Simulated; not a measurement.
CH6F2Si2, SMILES `F[SiH2]C(F)[SiH3]`. Charge 0, multiplicity 1. All single points use the PBE0-D4/def2-TZVP geometry. It is one conformer, not always the lowest.

```xyz
11

F     0.339   -2.340    0.401
Si    0.912   -0.946    0.941
C     0.541    0.367   -0.360
F     1.138    1.556    0.110
Si   -1.292    0.688   -0.718
H     2.374   -1.081    1.141
H     0.231   -0.620    2.216
H     1.040    0.095   -1.299
H    -1.989    1.048    0.543
H    -1.424    1.795   -1.698
H    -1.871   -0.561   -1.276
```

Q: What is the dipole moment at PBE/def2-TZVPP? (Best estimate.)

A: The calculation gave: 0.42 D, with components (-0.05, 0.00, -0.42) D in this frame, pointing from negative to positive charge.

Q: And with r2SCAN, B3LYP, ωB97M-V? (Estimate.)

A: the program gave: r2SCAN 0.43 D, B3LYP 0.43 D, ωB97M-V 0.44 D.

Q: Give the Mulliken charges with PBE, ωB97M-V, B3LYP in def2-TZVPP. (Best estimate.)

A: Computed: 
```tsv
atom	PBE	ωB97M-V	B3LYP
F1	-0.29	-0.32	-0.33
Si2	0.47	0.49	0.55
C3	0.02	-0.09	0.00
F4	-0.20	-0.24	-0.25
Si5	0.16	0.14	0.23
H6	-0.07	-0.03	-0.07
H7	-0.07	-0.03	-0.07
H8	0.09	0.12	0.09
H9	-0.04	-0.01	-0.05
H10	-0.04	-0.01	-0.05
H11	-0.04	-0.01	-0.05
```

B3LYP here is the variant with VWN-RPA as its local correlation; programs differ in this.

Wall times of runs on this molecule (11 atoms): PBE0-D4/def2-TZVPP single point, 3.3 s; wB97M-V/def2-TZVPP single point, 14 s; PBE0-D4/def2-TZVP relaxation, 26 s. They ran on 4 threads of Arm Neoverse V1. The hosts were shared, so the times are rough. The program was a development build.
